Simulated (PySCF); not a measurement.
Cost against size for one kind of job: GIAO PBE0/pcSseg-1 NMR shielding, non-relativistic, gas phase in PySCF; work: shieldings, charges and field gradients. Hardware: one thread, Arm Neoverse V2, no GPU (shared host). Other jobs ran on the host; a repeat could differ by tens of per cent or more.

| species (SMILES) | atoms | electrons | basis functions | SCF cycles | wall time |
| --- | --- | --- | --- | --- | --- |
| F[SiH2]F | 5 | 34 | 68 | 10 | 2.3 s |
| BCBCl | 9 | 38 | 100 | 12 | 5.6 s |
| CC(C)(F)F | 11 | 42 | 115 | 12 | ? |
| CN(C)C(=O)[SiH3] | 15 | 56 | 154 | 14 | ? |
| [H]/N=C/C(C=C)=C(/C)F | 16 | 60 | 176 | 14 | 22 s |
| C1CCCSCC1 | 19 | 64 | 186 | 13 | 22 s |
| C/N=[CH]/[GeH2][C](F)(F)F | 14 | 90 | 190 | 12 | 26 s |
| C=C(C)[P@](C)(P)=[Se] | 17 | 98 | 207 | 12 | 33 s |
| CC#C[Si@@H](/C=C\C)NC | 22 | 76 | 225 | 14 | 36 s |
| CB[C@@H](B(C)N)C(Cl)(Cl)Cl | 20 | 102 | 241 | 14 | 53 s |

**Question.** Estimate the withheld figures.

**Answer.** `CC(C)(F)F`: 6.3 s; `CN(C)C(=O)[SiH3]`: 13 s.

**Question.** With all rows, how does the wall time grow with the number of basis functions N?

**Answer.** A straight line through log(time) against log(N) has slope 2.4 between N = 68 and 241, and the rows scatter about it by a factor of about 1.1 (standard error of the fit). This is a fit to these rows, whose iteration counts differ, not the method's formal scaling.

**Question.** Which species took longest, and how many times the shortest run?

**Answer.** `CB[C@@H](B(C)N)C(Cl)(Cl)Cl`, at 53 s: about 23 times the shortest (2.3 s).
